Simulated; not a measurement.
All-electron atom: In5+ in [Kr] 4d7 5p1 (not the ground configuration).

All-electron calculation, non-relativistic Kohn-Sham, PBE, spin-polarised, spherical densities, point nucleus; open shells are filled with parallel spins first (spin-orbit coupling, left out, can overturn this in heavy ions); relativity is left out, which matters for an element this heavy. Program: a radial shooting solver on a logarithmic mesh with Libxc functionals.

Energy parts (hartree):
total: -5734.02941
kinetic: 5731.89030
electron-nucleus: -13517.62174
Hartree: 2204.72280
exchange-correlation: -153.02077

Orbitals (lengths in bohr, moments of r in powers of bohr):
| orbital | occ. | eigenvalue (hartree) | <r> | <1/r> |
|---|---|---|---|---|
| 1s up | 1 | -987.7088 | 0.03105 | 48.48 |
| 1s down | 1 | -987.7070 | 0.03105 | 48.48 |
| 2s up | 1 | -147.1753 | 0.1343 | 11.06 |
| 2s down | 1 | -147.1420 | 0.1343 | 11.06 |
| 2p up | 3 | -137.6370 | 0.1146 | 11.07 |
| 2p down | 3 | -137.6114 | 0.1146 | 11.07 |
| 3s up | 1 | -30.17590 | 0.3615 | 3.974 |
| 3s down | 1 | -30.15928 | 0.3614 | 3.974 |
| 3p up | 3 | -26.27635 | 0.3527 | 3.894 |
| 3p down | 3 | -26.25704 | 0.3526 | 3.894 |
| 3d up | 5 | -19.06046 | 0.3240 | 3.750 |
| 3d down | 5 | -19.03114 | 0.3239 | 3.750 |
| 4s up | 1 | -6.88067 | 0.8619 | 1.593 |
| 4s down | 1 | -6.76291 | 0.8613 | 1.595 |
| 4p up | 3 | -5.57867 | 0.9070 | 1.493 |
| 4p down | 3 | -5.46026 | 0.9066 | 1.494 |
| 4d up | 5 | -3.39721 | 1.043 | 1.262 |
| 4d down | 2 | -3.27962 | 1.045 | 1.261 |
| 5p up | 1 | -1.86026 | 2.170 | 0.6017 |
| 5p down | 0 | -1.77597 | 2.176 | 0.5992 |

The highest occupied level is 5p up at -50.620 eV. Spin moment in Bohr magnetons: 4. The spin density at the nucleus is -1.3377 e/bohr^3 (1s -0.1312, 2s -0.7860, 3s 0.0476, 4s -0.4681).

Run time: the run behind this took 0.35 s on one thread (processor not recorded).
